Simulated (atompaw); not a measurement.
**Scattering properties, PAW (atompaw) potential for Mo (Z = 42)**

atompaw 4.2.0.5 input, output lines left out:

```
Mo 42
GGA-PBESOL scalarrelativistic loggrid 1500 logderivrange -7 5 301
5 5 4 0 0 0
5 0 0.75
5 1 0.25
4 2 5
0 0 0
c
c
c
v
v
c
c
v
v
c
v
3
2.05 1.95 1.55 1.45
n
n
y
1.55
n
y
0.2
y
2.95
n
custom rrkj gramschmidtortho sinc
4 0 troulliermartins
1.95
1.65
1.35
1.75
2.05
2.05
2.05
2.05
```

The phase is arctan(r·u′/u) with u = r·R(r), unwrapped; energies in Ry, scanned from -7 to 5 Ry. A pole is an energy at which the radial function vanishes at the test radius. The pseudo phase is shifted by a multiple of π to meet the all-electron one at the reference energy, and phase errors are pseudo minus all-electron; the curves can meet again beyond the range given. Levels narrower than the energy grid can be missing from the lists of poles.

Task: For each channel, where are the poles, and over which energies does the pseudopotential scatter like the atom?

Result:

```csv
channel,radius (bohr),reference energy (Ry),"poles, all-electron","poles, pseudo",unbroken range about the reference energy with phases within 0.05 rad,phase error 1 Ry above the reference energy (rad)
s,2.06,-0.32,-4.46,"-4.46, 0.56",below 0.4,-2.988
p,2.06,-0.09,-2.32,-2.32,the whole range,+0.000
d,2.06,-0.30,1.11,1.11,the whole range,+0.000
f,2.06,0.20,4.68,4.43,below 4.5,-0.000
```

Phases in the d channel:

```
E (Ry)  all-electron  pseudo
 -7.00         1.381   1.381
 -6.52         1.373   1.373
 -6.04         1.364   1.365
 -5.56         1.354   1.355
 -5.08         1.343   1.343
 -4.60         1.329   1.329
 -4.12         1.312   1.312
 -3.64         1.291   1.291
 -3.16         1.263   1.263
 -2.68         1.225   1.225
 -2.20         1.168   1.169
 -1.72         1.073   1.073
 -1.24         0.877   0.877
 -0.76         0.331   0.331
 -0.28        -0.763  -0.763
  0.20        -1.283  -1.283
  0.68        -1.477  -1.477
  1.16        -1.579  -1.579
  1.64        -1.647  -1.647
  2.12        -1.703  -1.703
  2.60        -1.756  -1.755
  3.08        -1.813  -1.812
  3.56        -1.883  -1.882
  4.04        -1.980  -1.979
  4.52        -2.134  -2.131
  5.00        -2.416  -2.410
```

Cost: the atompaw run behind this took 9.3 s (wall time) on one thread (processor not recorded).
